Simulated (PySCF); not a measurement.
Structure problem from calculated spectra and properties.

Formula: C4H7B.

| Quantity | Value |
| --- | --- |
| Rotational structure | rotational constants A, B, C: 16.401, 2.788, 2.383 GHz [PBE0-D3(BJ)/def2-SVP] |
| Triplet | lowest triplet excitation (Tamm–Dancoff): 2.56 eV [TDA PBE0/def2-SVPD] |
| Valence photoelectron | vertical ionisation energy: 9.22 eV [ΔSCF PBE0/def2-SVPD] |
| Dipole | 1.95 D [PBE0/def2-SVPD] |
| Couplings | largest of the computed one-bond spin–spin couplings (means over like bonds): 13C–1H +171.6, 13C–1H +166.3, 13C–1H +166.2, 13C–1H +155.6, 13C–1H +150.3, 11B–1H +134.1 (×2), 13C–13C +74.7, 13C–11B +67.4 Hz [B3LYP/pcJ-1, spin–dipole term left out for some pairs] |
| UV, first state | lowest singlet excitation: 4.57 eV (272 nm, f = 0.458) [TDDFT PBE0/def2-SVPD] |
| 13C NMR | chemical shifts (computed TMS as zero) by class: 169.7 (1 C), 143.7 (1 C), 143.1 (1 C), 136.5 (1 C) ppm [GIAO PBE0/pcSseg-1] |
| Polarisability | 73.8 au [PBE0/def2-SVPD] |
| NMR, other nuclei | isotropic shieldings of nuclei other than C and H, by class: 34 (1 B) ppm [GIAO PBE0/pcSseg-1] |

Electronic properties: PySCF, gas phase, density fitting. Levels stand in brackets. One conformer (not necessarily the lowest) at the PBE0-D3(BJ)/def2-SVP geometry, without solvent, vibrations or thermal averaging. NMR classes are plain means over equivalent atoms (diastereotopic ones count apart unless rotation or inversion swaps them), as if these changed places fast.

Question: Give a SMILES that accounts for the data.

Answer: Numbering: `[BH2:1]/[CH:2]=[CH:3]\[CH:4]=[CH2:5]`. 4 carbons fall into 4 classes; from least to most shielded: alkene CH carbon [C3] (169.7 ppm), alkene CH carbon [C4] (143.7 ppm), alkene CH carbon [C2] (143.1 ppm), terminal =CH2 carbon [C5] (136.5 ppm). The other shieldings belong to: 34 ppm, three-coordinate boron [B1]. The couplings run between: +171.6 Hz, terminal =CH2 carbon [C5] and its hydrogen; +166.3 Hz, alkene CH carbon [C4] and its hydrogen; +166.2 Hz, terminal =CH2 carbon [C5] and its hydrogen; +155.6 Hz, alkene CH carbon [C3] and its hydrogen; +150.3 Hz, alkene CH carbon [C2] and its hydrogen; +134.1 Hz, three-coordinate boron [B1] and its hydrogen (with 1 like pair); +74.7 Hz, alkene CH carbon [C4] and terminal =CH2 carbon [C5]; +67.4 Hz, alkene CH carbon [C2] and three-coordinate boron [B1]. S1 is mainly HOMO→LUMO (weight 0.95); the largest Löwdin shares of the orbital it empties are 0.26 on an alkene CH carbon, 0.24 on the terminal =CH2 carbon, 0.18 on an alkene CH carbon and 0.16 on an alkene CH carbon, of the orbital it fills 0.27 on the three-coordinate boron, 0.20 on an alkene CH carbon, 0.17 on an alkene CH carbon and 0.15 on the terminal =CH2 carbon. The optimised geometry has point group Cs and is an asymmetric top. Structure: `B/C=C\C=C`. Computed isomers that give other values at the same levels: `CBC#CC` (13C chemical shifts (computed TMS as zero) by class: 144.1 (1 C), 99.4 (1 C), 16.6 (1 C), 7.6 (1 C) ppm); `B[C@@H]1CC1=C` (13C chemical shifts (computed TMS as zero) by class: 141.3 (1 C), 114.6 (1 C), 28.2 (1 C), 19.1 (1 C) ppm); `B[C@H]1[C@H]2C[C@@H]12` (13C chemical shifts (computed TMS as zero) by class: 44.1 (1 C), 28.5 (1 C), 10.1 (2 C) ppm). The assignments are read from this structure; whether some other isomer fits the data as well wasn't checked.

The values belong to the conformer `[BH2:1]/[CH:2]=[CH:3]\[CH:4]=[CH2:5]`: C2–C3–C4–C5 180°.

Wall-clock times with 12 atoms in the input: PBE0/pcSseg-1 NMR shielding (4 runs), 8.3 to 13 s each; PBE0-D3(BJ)/def2-SVP geometry optimisation, 19 s; B3LYP/pcJ-1 indirect spin-spin coupling, 20 s; TDDFT PBE0/def2-SVPD, 34 s. They ran on one thread of Arm Neoverse N1 (where recorded). Each time covers all that its run computed. Some hosts were shared, so the times are rough.
